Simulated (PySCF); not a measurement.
A TDDFT job was run through a driver script with this input:

```
{"job": {"kind": "uv", "xc": "PBE0", "basis": "def2-SVPD", "nstates": 8, "ntriplets": 3}, "charge": 0, "multiplicity": 1}
Al     2.522588    -1.044349    -0.070074
S      1.079996     0.923700    -0.159379
C     -0.070194     0.201572    -1.387458
C     -1.411993     0.067642    -0.710227
C     -1.651425    -1.132691     0.154491
C     -1.330018     0.187608     0.786411
C      0.076162     0.415767     1.284089
H      3.110775    -0.808238    -1.504958
H      3.246043    -0.576216     1.241020
H      1.433040    -2.170454     0.079180
H      0.336232    -0.761435    -1.716958
H     -0.102262     0.886695    -2.232050
H     -2.247290     0.509382    -1.235788
H     -0.888015    -1.896110     0.172352
H     -2.657550    -1.513809     0.241133
H     -2.107669     0.715392     1.321234
H      0.523917    -0.487145     1.715018
H      0.128903     1.224247     2.010304
```

Its output, with some lines taken out ([cut]) and without the SCF cycles:

```
converged SCF energy = -836.9137484331

[cut]

Singlet excitations
state   eV       nm        f      main configurations
  1   5.9176    209.5   0.00001   H->L 0.71, H-2->L 0.26
  2   6.3618    194.9   0.01158   H->L+1 0.83, H->L+2 0.11
  3   6.4295    192.8   0.02161   H-1->L 0.97
  4   6.4423    192.5   0.00098   H-2->L 0.72, H->L 0.26
[cut]
[cut]
[cut]
  8   7.0467    175.9   0.06892   H-2->L+1 0.37, H->L+3 0.37, H->L+2 0.22

[cut]
```

Method used: TDDFT PBE0/def2-SVPD, vertical, gas phase, core orbitals frozen in the response in PySCF. The structure is a single GFN2-xTB conformer in the gas phase; no vibrational or solvent corrections.

Question: Restore the lines that were cut, in order.

Answer: 
```
Static polarisability (au): isotropic 103.611, principal 95.469 98.725 116.641
  5   6.5665    188.8   0.00074   H-1->L+1 0.81, H-1->L+2 0.12
  6   6.9146    179.3   0.06128   H->L+2 0.52, H-2->L+1 0.34, H->L+1 0.10
  7   6.9468    178.5   0.00079   H-3->L 0.97
Triplet excitations (Tamm-Dancoff, eV): 5.5173 5.8657 6.0303
```

Question: What transition dipole goes with state 8?

Answer: |μ|² = 3f / (2ΔE) = 3 × 0.0689 / (2 × 0.2590) = 0.399 au, so |μ| = 1.61 D.

Question: How much of the mean polarisability do the listed states account for?

Answer: The sum over states Σ f/ΔE² (ΔE in hartree) gives 2.62 au, 3% of the total; the rest comes from higher roots of the same response equations.

Question: What is the total energy of state 8 at this geometry?

Answer: -836.91375 + 0.25896 = -836.65479 hartree.

Question: Write the structure that the coordinates describe.

Answer: `[AlH3-][S@@+]1C[C@H]2C[C@H]2C1` (C5H11AlS), point group Cs.

H and L stand for HOMO and LUMO.

The TDDFT PBE0/def2-SVPD run behind this (18 atoms in its input) needed 1.7 min on one thread of Arm Neoverse N1, with a peak memory of 0.96 GiB. The host was shared, so the time is rough.
